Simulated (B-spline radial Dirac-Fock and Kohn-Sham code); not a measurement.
# Core and valence levels of Bh⁸⁵⁺

System: Bh⁸⁵⁺ in the configuration 1s2 2s2 2p6 3s2 3p6 3d4 (predicted ground configuration); nuclear rms radius 5.9733 fm (A = 270).

Level of theory: Dirac-Fock ΔSCF + Breit + QED; a B-spline atomic structure program. Electron correlation is not included. Energies are counted from the vacuum level.

All terms are in eV, carry their sign (relaxation lowers the binding energy) and add up to the binding energy; ⟨r⟩ is the mean radius of the orbital in the initial state.

```
  subshell  −ε (Koopmans)  relaxation    Breit  self-energy  vacuum polarisation  binding energy  ⟨r⟩ (bohr)
    K (1s)       177866.6      -56.86  -825.28      -656.43               210.45        176538.5       0.011
   L1 (2s)        41457.4      -15.64  -112.15      -122.54                39.10               ?       0.044
L2 (2p1/2)        40486.3      -20.94  -184.50       -23.13                 8.32         40266.0       0.034
L3 (2p3/2)        31994.1      -13.86   -81.96       -12.01                -0.88         31885.4       0.047
   M1 (3s)        15784.7       -2.25   -27.44       -31.09                10.18         15734.0       0.112
M2 (3p1/2)        15371.2       -2.99   -44.37        -7.13                 2.51         15319.2       0.103
M3 (3p3/2)        13139.7       -1.85   -19.49        -4.21                -0.24         13113.9       0.123
 M4,5 (3d)        12387.7       -2.48   -13.43         0.37                -0.25         12371.9       0.109
```

Task: Which binding energy belongs in the row of L1 (2s)?

Result: 41246.2 eV, the sum of the terms in that row (to rounding).

For the deepest level, K (1s), the Breit terms make up -0.467 % of the binding energy, QED -0.253 % and orbital relaxation -0.032 %.

Going to the tabulated ground configuration of the next ion removes an electron from M4,5 (3d), computed at 12371.9 eV. NIST lists 12610 ± 220 eV as the ionisation energy of this species (theoretical), +238.07 eV from the computed value. Where a p, d or f shell is open in either ion the computed value averages over both j values and all terms, while the table refers to the lowest levels; that difference holds spin-orbit splitting (largest in heavy or highly charged ions), term energies where several electrons share open shells, and correlation, and it can reach 10 % or more.
